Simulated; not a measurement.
Results of a calculation; reference values are marked as such.
The hassium ion Hs+, configuration [Rn] 5f14 6d5 7s2.

Level of theory: non-relativistic Kohn-Sham, exchange-only PBE, spin-polarised, spherical densities, point nucleus; open shells are filled with parallel spins first (spin-orbit coupling, left out, can overturn this in heavy ions); relativity is left out, which matters for an element this heavy (a radial shooting solver on a logarithmic mesh with Libxc functionals).

Energy parts (eV):
| part | energy |
|---|---|
| total | -1021836.88 |
| kinetic | 1021836.88 |
| electron-nucleus | -2422636.37 |
| Hartree | 394178.17 |
| exchange | -15215.55 |

Orbitals (lengths in bohr, moments of r in powers of bohr; <r^-3> diverges for s and p1/2; r(90%) holds 90 % of the orbital's charge):
orbital  occ.  eigenvalue (eV)  <r^-3>      <r>       <r^4>  r(90%)
1s up       1        -140162.0       -  0.01399   1.716e-07  0.0248
1s down     1        -140162.0       -  0.01399   1.716e-07  0.0248
2s up       1        -25123.74       -  0.05819  0.00002616  0.0890
2s down     1        -25123.55       -  0.05819  0.00002616  0.0890
2p up       3        -24437.77   46410  0.04898  0.00001607  0.0788
2p down     3        -24437.63   46410  0.04898  0.00001607  0.0788
3s up       1        -6685.251       -   0.1431   0.0008005   0.208
3s down     1        -6685.184       -   0.1431   0.0008005   0.208
3p up       3        -6337.420   10870   0.1352   0.0006832   0.201
3p down     3        -6337.358   10870   0.1352   0.0006831   0.201
3d up       5        -5687.182    2014   0.1164   0.0004215   0.179
3d down     5        -5687.073    2014   0.1164   0.0004215   0.179
4s up       1        -1846.040       -   0.2970     0.01378   0.421
4s down     1        -1845.934       -   0.2970     0.01378   0.421
4p up       3        -1676.343    3034   0.2942     0.01370   0.421
4p down     3        -1676.226    3034   0.2942     0.01370   0.421
4d up       5        -1357.541   527.3   0.2857     0.01311   0.419
4d down     5        -1357.397   527.3   0.2857     0.01311   0.419
4f up       7        -908.8927   147.6   0.2646     0.01087   0.401
4f down     7        -908.7569   147.6   0.2646     0.01087   0.401
5s up       1        -437.9804       -   0.5868      0.2044   0.823
5s down     1        -437.7176       -   0.5868      0.2043   0.823
5p up       3        -365.2954   827.3   0.6026      0.2330   0.852
5p down     3        -365.0344   827.0   0.6026      0.2326   0.852
5d up       5        -234.0163   126.8   0.6421      0.3200   0.925
5d down     5        -233.7267   126.8   0.6417      0.3183   0.924
5f up       7         -69.6734   24.95   0.7645      0.7994    1.16
5f down     7         -69.0895   25.17   0.7597      0.7670    1.15
6s up       1         -73.9477       -    1.271       4.599    1.80
6s down     1         -71.1921       -    1.260       4.448    1.78
6p up       3         -51.5960   142.1    1.393       6.902    1.99
6p down     3         -48.4382   147.6    1.381       6.743    1.98
6d up       5         -17.9830   13.06    1.849       25.44    2.76
6d down     0         -14.4668   12.91    1.898       31.06    2.89
7s up       1         -11.4338       -    3.213       200.1    4.64
7s down     1          -9.9217       -    3.444       269.6    5.01

The highest occupied level is 7s down at -9.922 eV. The configuration is held as typed, so some empty levels lie below it. The spin density at the nucleus is -0.758 e/bohr^3 (1s -0.033, 2s -0.154, 3s -0.215, 4s -0.006, 5s 0.506, 6s -6.034, 7s 5.179). The electron density at the nucleus is 9.141e+05 e/bohr^3. Spin moment in Bohr magnetons: 5. Summed over all electrons, <r^2> = 81.59 bohr^2, which gives a Langevin (diamagnetic) susceptibility term of -64.6 x 10^-6 cm^3/mol. Virial ratio -V/T = 2.00000. The density falls to 0.001 e/bohr^3 at r = 4.72 bohr.

Time and hardware: the run behind this took 0.33 s of wall time on one thread (processor not recorded).
